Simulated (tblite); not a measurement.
Compound: C4H7O2P.
Atom-mapped SMILES: `[CH:1]#[C:2][CH2:3][P@@:4]([CH3:5])(=[O:6])[OH:7]` (hydrogens: H8 on C1; H9, H10 on C3; H11, H12, H13 on C5; H14 on O7)

Computed with GFN2-xTB (tblite), gas phase: L-BFGS steps from a force-field or distance-geometry start until the largest atomic force falls under 0.01 eV/Å.

At the end of the run (lengths in Å): P4–O7 1.614, C3–P4 1.846, C5–H12 1.087, C3–H9 1.094, C1–H8 1.049, C1≡C2 1.197, C5–H11 1.086, C3–P4–C5 106.1°, C5–P4–O6 116.6°, C3–P4–O6 114.4°, C2–C3–P4 110.8°, C2–C3–P4–C5 53°, H14–O7–P4–C3 -120°, H11–C5–P4–C3 63°.

**Question.** These geometries were met on the way; a selection of coordinates is given. Order them by energy above the end point, lowest first.
A. P4–O7 1.630, C3–P4 1.860, C5–H12 1.083, C3–H9 1.091, C1–H8 1.047, C1≡C2 1.201, C5–H11 1.088, C3–P4–C5 112.5°, C5–P4–O6 110.1°, C3–P4–O6 109.2°, C2–C3–P4 113.8°, C2–C3–P4–C5 19°, H14–O7–P4–C3 156°, H11–C5–P4–C3 101°
B. P4–O7 1.626, C3–P4 1.854, C5–H12 1.090, C3–H9 1.095, C1–H8 1.048, C1≡C2 1.196, C5–H11 1.086, C3–P4–C5 109.9°, C5–P4–O6 115.9°, C3–P4–O6 115.6°, C2–C3–P4 114.6°, C2–C3–P4–C5 21°, H14–O7–P4–C3 -160°, H11–C5–P4–C3 98°
C. P4–O7 1.620, C3–P4 1.854, C5–H12 1.089, C3–H9 1.094, C1–H8 1.047, C1≡C2 1.196, C5–H11 1.087, C3–P4–C5 109.0°, C5–P4–O6 114.8°, C3–P4–O6 114.5°, C2–C3–P4 113.0°, C2–C3–P4–C5 25°, H14–O7–P4–C3 -137°, H11–C5–P4–C3 91°
D. P4–O7 1.614, C3–P4 1.844, C5–H12 1.090, C3–H9 1.095, C1–H8 1.055, C1≡C2 1.201, C5–H11 1.084, C3–P4–C5 111.8°, C5–P4–O6 113.8°, C3–P4–O6 112.6°, C2–C3–P4 115.7°, C2–C3–P4–C5 15°, H14–O7–P4–C3 166°, H11–C5–P4–C3 104°
E. P4–O7 1.684, C3–P4 1.790, C5–H12 1.128, C3–H9 1.129, C1–H8 1.081, C1≡C2 1.223, C5–H11 1.110, C3–P4–C5 114.3°, C5–P4–O6 108.7°, C3–P4–O6 109.0°, C2–C3–P4 113.4°, C2–C3–P4–C5 21°, H14–O7–P4–C3 155°, H11–C5–P4–C3 101°

**Answer.** C (0.070 eV), B (0.115 eV), D (0.198 eV), A (0.323 eV), E (0.604 eV).

```tsv
step	E above end (eV)	rms distance from the end, all atoms (Å)	largest force (eV/Å)	rms shift of all bonds from the end (Å)
31	0.070	0.405	0.095	0.004
22	0.115	0.458	0.362	0.006
10	0.198	0.528	0.568	0.005
3	0.323	0.548	2.026	0.010
0	0.604	0.555	3.268	0.033
```

Rows stand in the order of the answer.

The GFN2-xTB geometry optimisation behind this (14 atoms in its input) took 0.72 s of wall time on one thread of Arm Neoverse V1, with a peak memory of 0.18 GiB. The host was shared, so the time is rough.
